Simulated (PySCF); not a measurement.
Compound: C2H9AsGaNO.
SMILES: `C([NH][GaH2-][AsH3+])(C)=O`

Computed with PySCF at wB97X-D/def2-SVPD, non-relativistic, on one gas-phase PBE0-D3(BJ)/def2-SVP geometry that isn't relaxed in the solvent. The solvent is an IEF-PCM continuum (van der Waals radii × 1.2), and excitations are vertical TDDFT with non-equilibrium linear response and a frozen core. Specific hydrogen bonds and non-electrostatic terms are outside this model. Spin–orbit coupling is left out although an atom past zinc is present.

Gas-phase singlets (H = HOMO, L = LUMO):

```json
{"state": "S1", "E (eV)": "5.945", "λ (nm)": "209", "f": "0.001", "leading configurations": "H-1→L+4 64%, H→L+4 12%"}
{"state": "S2", "E (eV)": "6.356", "λ (nm)": "195", "f": "0.004", "leading configurations": "H→L 79%"}
{"state": "S3", "E (eV)": "6.543", "λ (nm)": "189", "f": "0.013", "leading configurations": "H-1→L 71%"}
{"state": "S4", "E (eV)": "6.761", "λ (nm)": "183", "f": "0.002", "leading configurations": "H→L+1 49%, H→L+3 17%"}
{"state": "S5", "E (eV)": "6.886", "λ (nm)": "180", "f": "0.006", "leading configurations": "H-1→L+2 39%, H→L+2 26%, H-1→L+1 13%"}
```

Problem. Give the list for chloroform (ε = 4.711), n² = 2.09.

Solution. 
```
state  E (eV)  λ (nm)      f               leading configurations  change by rank (eV)
   S1   5.993     207  0.002  H-1→L+4 33%, H→L+4 19%, H-1→L+3 13%               +0.048
   S2   6.506     191  0.012                              H→L 76%               +0.150
   S3   6.672     186  0.021                  H-1→L 62%, H→L+1 8%               +0.129
   S4   6.889     180  0.008    H→L+1 40%, H-1→L+1 18%, H→L+3 10%               +0.128
   S5   6.971     178  0.139  H→L+4 23%, H-1→L+3 14%, H-1→L+1 14%               +0.085
```

Problem. The ground-state energy changes by -0.227 eV from gas to chloroform. By how much does the total energy of gas-phase S2 change?

Solution. E(S2) = E(S0) + excitation energy, so it changes by -0.227 + 0.150 = -0.077 eV: it is lowered less than the ground state, which is what a blue shift means. This is the vertical state, with the slow part of the continuum still set for S0.

Problem. How do the frontier levels move from gas to chloroform?

Solution. 
| orbital | gas (eV) | solvent (eV) | change (eV) |
| --- | --- | --- | --- |
| LUMO+2 | 1.99 | 2.21 | +0.22 |
| LUMO+1 | 1.63 | 1.71 | +0.08 |
| LUMO | 1.37 | 1.56 | +0.19 |
| HOMO | -9.05 | -9.07 | -0.02 |
| HOMO-1 | -9.16 | -9.15 | +0.01 |
| HOMO-2 | -10.35 | -10.32 | +0.03 |
| HOMO-3 | -10.39 | -10.44 | -0.05 |

The HOMO–LUMO gap goes from 10.42 to 10.63 eV. Rows go by rank; for HOMO-3 and HOMO-2 the atom shares or the degeneracy differ between the runs, so the row needn't follow one orbital.

The run took 58 s on Intel Xeon at 2.80 GHz, one thread, no GPU, shared host, and the process peaked at 1.2 GiB of memory. This is the whole response run at wB97X-D/def2-SVPD in chloroform, SCF included.

Conformer computed: `[CH3:1][C:2](=[O:3])[NH:4][GaH2-:5][AsH3+:6]`: C1–C2–N4–Ga5 180°, C2–N4–Ga5–As6 10°.

Note: wB97X-D ran without an empirical dispersion term, which enters the total energy and its gradient alone.
